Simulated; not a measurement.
Relaxations of different proposals for one formula. H5Si3 (charge -1). Multiplicity 1 throughout.

Level of theory: B3LYP (VWN5)-D3(BJ)/def2-TZVPD, restricted.

|  | start | first stationary point | final structure | point group | ΔE (kcal/mol) |
|---|---|---|---|---|---|
| A | [SiH2]=[SiH][SiH2-] | minimum | same bonds | C2 | 12.2 |
| B | [SiH-]1[SiH2][SiH2]1 | minimum | same bonds | Cs | 0.0 |
| C | [H]/[Si-]=[SiH]\[SiH3] | first-order saddle (Cs; mode on H; against the end: another conformation, H–Si–Si–Si torsions 0/60/180° against 0/120°) | same bonds | Cs | 4.0 |
| D | [SiH2]=[Si-][SiH3] | first-order saddle (Cs; mode on H; against the end: another conformation, H–Si–Si–Si torsions 0/63/180° against 0/122/123/180°) | same bonds | Cs | 0.4 |

A symmetric start tends to keep its symmetry and may stop on a saddle point; such points were followed down their imaginary modes. ΔE is the electronic energy of the final structure above the lowest one found. Bonds are judged by distance (1.2 times the sum of covalent radii, 1.32 for bridging hydrogen, 1.5 where pieces are held stiffly; atoms across a flat four-ring of two O, N, S or halogen bridges, and doubly bridged s-block atoms, are not joined). These are local relaxations, not a global search. Each isomer stands in the conformation that its start led to.
A: The run left the plane of its flat start without a push: numerical noise or an electronic solution of lower symmetry broke it.
